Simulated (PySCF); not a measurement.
The complex [Ti(CN)5]2- (charge -2) contains Ti(III), shell d1. The structure is a model geometry with rigid ligands and bond lengths from ionic radii, not a minimum; coordination square pyramidal, point group C4v, metal–donor distances 2.01 Å.

The d shell alone is too small an active space for [Ti(CN)5]2- (an active orbital has only 0.65 squared overlap with the free ion's shell): its levels, fitted parameters, g values and moments show what this model gives and aren't sound predictions.

Method (PySCF 2.14, density fitting): CASSCF(1,5) with orbitals averaged over all microstates of the shell, strongly contracted NEVPT2 on the averaged canonical orbitals; basis x2c-TZVPall on the metal, x2c-SVPall elsewhere; spin-free X2C; IEF-PCM water; spin-orbit coupling by state interaction with the mean-field operator over all roots.

CASSCF energies above the lowest CASSCF root:

| state | CASSCF / cm⁻¹ |
| --- | --- |
| 2B2 | 0 |
| 2E | 548 |
| 2A1 | 11399 |
| 2B1 | 35191 |

Problem. How does dynamic correlation (SC-NEVPT2) move these states?

Solution. 
```csv
state,NEVPT2 / cm⁻¹,shift / cm⁻¹
2B2,0,0
2E,1069,+521
2A1,11616,+217
2B1,39744,+4554
```

NEVPT2 lifts 2B1 from 35191 to 39744 cm⁻¹; on the d shell alone such lifts tend to overshoot. NEVPT2 on the d shell alone tends to put d–d bands too high for such charged or covalently bound ions.

The PySCF run behind this (11 atoms in its input) needed 17 s on one thread of Arm Neoverse V1, with a peak memory of 0.48 GiB. The host was shared with other jobs, which can slow a run.
